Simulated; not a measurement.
`CC(O)O[SiH3]` + `O[Si]O` → `CO[Si]O` + `OCO[SiH3]`  (substitution at a C–C bond)

Program: an electronic-structure code. Geometries: PBE0-D4/def2-TZVP. ΔE: electronic, gas phase. CCSD(T)/CBS adds triple-zeta CCSD(T) − MP2 to the extrapolated MP2 energy (def2 sets, frozen cores). This one scheme is used for every species. Functionals use def2-TZVPP. One conformer a species, not always the lowest.

```
       species  PBE-D4 energy (Eh)
`CC(O)O[SiH3]`          -520.68338
      `O[Si]O`          -440.98885
     `CO[Si]O`          -480.24270
   `OCO[SiH3]`          -481.40118
```

Work out ΔE.

ΔE = (-480.24270) + (-481.40118) − (-520.68338) − (-440.98885) = 0.02835 Eh = +17.8 kcal/mol. CCSD(T)/CBS gives +19.5 kcal/mol.

Largest T1 diagnostic among the species: 0.015.

In def2-TZVPP, CCSD(T) changes the Hartree–Fock value by +3.1 kcal/mol (the triples alone add +0.3 kcal/mol) and MP2 changes it by +4.2 kcal/mol. The D4 term adds +0.9 kcal/mol with B3LYP and +0.5 kcal/mol with PBE0; it sums over pairs of atoms, weighted by their polarisabilities, and B3LYP, whose exchange is more repulsive, gets the larger term.

B3LYP here is the variant with VWN-RPA as its local correlation; programs differ in this.

Wall-clock times of runs on species here (5 to 13 atoms): PBE-D4/def2-TZVPP single point (4 runs), 0.65 to 3.2 s each on 2 to 4 threads; PBE0-D4/def2-TZVP vibrational analysis (3 runs), 16 s to 2.4 min each on 2 threads. They ran on Arm Neoverse V1 or Arm Neoverse V2 (where recorded). Some hosts were shared with other jobs. The program was a development build.
